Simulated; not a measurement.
Values are calculated unless marked as measured or tabulated.
Np V, 89 electrons, occupied as [Rn] 5f3 (the NIST ground configuration). Level of theory: Dirac Kohn-Sham, LDA (Slater exchange, Perdew-Wang correlation), spin-unpolarised, spherical densities, point nucleus; open shells fill j = l - 1/2 first (a radial shooting solver on a logarithmic mesh with Libxc functionals).

Normalised radial functions P(r) = r R(r) (large component), r in bohr:

r	6p1/2	5f7/2
0.002333	0.0266	0.0000
0.003622	0.0415	0.0000
0.005624	0.0652	0.0000
0.008733	0.1008	0.0001
0.01356	0.1464	0.0004
0.02105	0.1826	0.0017
0.03269	0.1573	0.0076
0.05076	0.0061	0.0300
0.07882	-0.2139	0.0987
0.1224	-0.1843	0.2511
0.19	0.2309	0.4384
0.295	0.2531	0.4018
0.4581	-0.4124	-0.0918
0.7113	-0.2549	-0.7386
1.104	0.7494	-0.9314
1.701	0.8668	-0.6346
2.642	0.2974	-0.2421
4.102	0.0273	-0.0400

6p1/2: eigenvalue -67.630 eV, 4 radial nodes at r = 0.0514, 0.152, 0.353, 0.798 bohr, <r> = 1.55 bohr, 90 % of the charge inside 2.22 bohr. 5f7/2 (empty): eigenvalue -40.814 eV, 1 radial node at r = 0.431 bohr, <r> = 1.29 bohr, 90 % of the charge inside 2.03 bohr.

Timing: the calculation behind this took 0.28 s of wall time on one thread (processor not recorded).
